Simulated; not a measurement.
The numbers below are computed, except where a source is named.
Species: Np. Configuration: [Hg] 5f4 6p5 6d2 7s2 (not the ground configuration). Level of theory: Dirac Kohn-Sham, exchange-only B88, spin-unpolarised, spherical densities, finite nucleus; open shells are shared between the two j in proportion to 2j + 1; Fermi nuclear charge, rms radius 5.7436 fm (a radial shooting solver on a logarithmic mesh with Libxc functionals).

Radial electron density D(r) = 4 pi r^2 rho(r):

r (bohr),D(r) (e/bohr)
0.0006361,13.26
0.0007524,16.68
0.0008972,21.10
0.001061,26.25
0.001256,32.47
0.001485,39.88
0.001757,48.58
0.002095,59.12
0.002478,70.50
0.002932,82.96
0.003468,96.14
0.004102,109.4
0.004892,122.5
0.005787,133.2
0.006845,141.0
0.008097,144.8
0.009656,144.3
0.01142,139.9
0.01351,133.6
0.01598,128.3
0.01891,127.5
0.02255,134.4
0.02667,148.3
0.03155,165.2
0.03732,178.0
0.04415,179.6
0.05264,168.2
0.06227,152.7
0.07367,145.8
0.08714,154.5
0.1031,170.6
0.1229,174.1
0.1454,153.5
0.172,123.1
0.2035,108.7
0.2407,117.3
0.287,127.2
0.3395,113.6
0.4016,81.99
0.4751,54.76
0.562,43.20
0.6702,39.55
0.7928,33.70
0.9378,24.95
1.109,17.46
1.312,12.74
1.565,9.339
1.851,6.517
2.19,4.205
2.59,2.676
3.089,1.770
3.654,1.230
4.322,0.7999
5.113,0.4509
6.048,0.2112
7.212,0.07614
8.532,0.02273
10.09,0.005289
11.94,0.0009423
14.12,0.0001270

D(r) has 4 maxima, at r = 0.00863, 0.0414, 0.116, 0.287 bohr, and minima at 0.0177, 0.0731, 0.205 bohr, inside which lie 2.07, 10.89, 30.17 electrons.

The calculation behind this took 0.15 s of wall time on one thread (processor not recorded).
